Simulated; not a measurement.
Reactions of C₂H₁₀N₂Si, SMILES `CN(C)N[SiH3]`.

Computed with an electronic-structure code on PBE0-D4/def2-TZVP structures; ΔE is electronic, products minus reactants. CCSD(T)/CBS adds triple-zeta CCSD(T) − MP2 to the extrapolated MP2 energy (def2 sets, frozen cores). This one scheme is used for every species, atoms too. For atomizations the MP2-based limit and the directly extrapolated one differ by several kJ/mol either way, and by 10 to 25 for some Ge, Se and Sn compounds, so smaller differences from it don't rank the levels. DFT in def2-TZVPP. Open shells (•) are unrestricted, without spin–orbit coupling. Spin–orbit coupling would lower the free atoms: a little for C, Si. Each species was taken in one conformer, which may not be the lowest.

| reaction | B2PLYP (kJ/mol) |
| --- | --- |
| `CN(C)N[SiH3]` → `CN([SiH3])CN` | -85 |
| `CN(C)N[SiH3]` → `CN(C)N` + `[SiH2]` | 277 |
| `CN(C)N[SiH3]` + `OC(O)(O)F` → `OC(O)(F)O[SiH3]` + `CN(C)N` | -42 |
| `CN(C)N[SiH3]` + `OB(Cl)CF` → `FCB(Cl)O[SiH3]` + `CN(C)N` | -56 |
| `CN(C)N[SiH3]` → 2 C• + 10 H• + 2 N• + Si• | 5141 |
| `CN(C)N[SiH3]` + `OC(O)F` → `OC(F)O[SiH3]` + `CN(C)N` | -47 |
| `CN(C)N[SiH3]` → `C[N]C`• + `[NH][SiH3]`• | 280 |
| `CN(C)N[SiH3]` → `C[SiH](N)CN` | -204 |
| `CN(C)N[SiH3]` + `N1[SiH2]P1` → `[SiH3]N1[SiH2]P1` + `CN(C)N` | -29 |
| `CN(C)N[SiH3]` → `CC(N)[SiH2]N` | -160 |

Question: Give the CCSD(T)/CBS values in the same order. (Estimate.)

Answer: Computed: -88, 281, -41, -55, 5192, -44, 306, -211, -29, -169 kJ/mol.

Largest T1 diagnostic: 0.015, for `[NH][SiH3]`•.

Wall-clock times of runs on species here (3 to 15 atoms): PBE0-D4/def2-TZVPP single point (16 runs), 0.25 to 4.5 s each on 2 to 4 threads; CCSD(T)/def2-TZVPP single point (16 runs), 0.35 s to 16 min each on 2 to 4 threads, plus one NVIDIA H100 GPU for one of the runs. They ran on various AMD EPYC, Arm Neoverse and Intel Xeon processors (where recorded). Some hosts and some GPUs were shared, so the times are rough. The program was a development build.
